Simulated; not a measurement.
Gas-phase electronic energies from the program, PBE0-D4/def2-TZVP geometries. CCSD(T)/CBS adds triple-zeta CCSD(T) − MP2 to the extrapolated MP2 energy (def2 sets, frozen cores). DFT in def2-TZVPP. B3LYP here is the variant with VWN-RPA as its local correlation; programs differ in this. Each species was taken in one conformer, which may not be the lowest.

Consider the isomerisation: `C=CB1C[SiH2]1` → `B[SiH]1CC1=C`.

| level | ΔE (kJ/mol) | difference from CCSD(T)/CBS |
| --- | --- | --- |
| PBE-D4 | 67.1 | -5.8 |
| r2SCAN-D4 | 68.4 | -4.5 |
| PBE0-D4 | 70.9 | -2.0 |
| B3LYP-D4 | 68.3 | -4.6 |
| ωB97X-V | 68.8 | -4.1 |
| ωB97M-V | 75.1 | 2.2 |
| B2PLYP | 70.9 | -2.0 |
| PBE | 67.7 | -5.2 |
| r2SCAN | 68.5 | -4.4 |
| PBE0 | 71.4 | -1.5 |
| B3LYP | 69.2 | -3.7 |
| HF/def2-TZVPP | 69.8 | -3.1 |
| MP2/def2-TZVPP | 73.5 | 0.6 |
| SCS-MP2/def2-TZVPP | 70.4 | -2.5 |
| CCSD/def2-TZVPP | 71.6 | -1.3 |
| CCSD(T)/def2-TZVPP | 72.1 | -0.8 |
| HF/def2-QZVPP | 69.8 | -3.1 |
| MP2/def2-QZVPP | 73.9 | 1.0 |
| SCS-MP2/def2-QZVPP | 70.9 | -2.0 |
| HF/CBS(def2) | 69.8 | -3.1 |
| MP2/CBS(def2) | 74.3 | 1.4 |
| CCSD/CBS(def2) | 72.4 | -0.5 |
| CCSD(T)/CBS | 72.9 | 0 |

Largest T1 diagnostic among the species: 0.016.

From PBE to PBE0 (25 % exact exchange), in def2-TZVPP and without D4, ΔE moves by +3.7 kJ/mol.

CCSD(T)/CBS has its own doubt, a few kJ/mol and more with outer-core shells, so smaller differences from it don't rank the levels.

Wall-clock times of runs on species here (12 atoms): PBE-D4/def2-TZVPP single point (2 runs), 2.4 to 2.7 s each; r2SCAN-D4/def2-TZVPP single point (2 runs), 4.1 to 5 s each; wB97M-V/def2-TZVPP single point (2 runs), 9 to 12 s each; CCSD(T)/def2-TZVPP single point (2 runs), 1.7 to 2.4 min each. They ran on 4 threads of Arm Neoverse V2. The hosts were shared with other jobs. The program was a development build.
